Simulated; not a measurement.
Values are calculated unless marked as measured or tabulated.
All-electron atom: Zn V in [Ar] 3d6 4p2 (not the ground configuration).

Level of theory: Dirac Kohn-Sham, PW91, spin-unpolarised, spherical densities, point nucleus; open shells fill j = l - 1/2 first (a radial shooting solver on a logarithmic mesh with Libxc functionals).

Energy parts (Ry):
part                       energy
total                 -3577.38083
kinetic                3644.83120
electron-nucleus      -8462.36403
Hartree                1377.71449
exchange-correlation   -137.56250

Orbitals (lengths in bohr, moments of r in powers of bohr; r(max) is where P^2 peaks):
orbital  occ.  eigenvalue (Ry)   r(max)       <r^4>     <r^2>  small-component weight
1s1/2       2        -706.9728  0.03291  0.00002984  0.003405                1.17e-02
2s1/2       2        -92.27427   0.1894    0.006315   0.06029                2.24e-03
2p1/2       2        -82.10571   0.1502    0.004506   0.04716                2.22e-03
2p3/2       4        -80.35231   0.1530    0.004772   0.04869                2.18e-03
3s1/2       2        -16.02796   0.5807      0.3948    0.5000                5.33e-04
3p1/2       2        -12.76215   0.5759      0.4676    0.5280                4.92e-04
3p3/2       4        -12.51379   0.5834      0.4918    0.5417                4.82e-04
3d3/2       4         -7.03445   0.5299      0.7986    0.6208                3.85e-04
3d5/2       2         -6.99825   0.5321      0.8114    0.6260                3.83e-04
4p1/2       2         -3.39975    1.730       25.93     4.169                9.40e-05
4p3/2       0         -3.36528    1.748       26.87     4.247                9.27e-05

The highest occupied level is 4p1/2 at -46.256 eV. Summed over all electrons, <r^2> = 16.71 bohr^2, which gives a Langevin (diamagnetic) susceptibility term of -13.2 x 10^-6 cm^3/mol.

Cost: the calculation behind this took 0.1 s on one thread (processor not recorded).
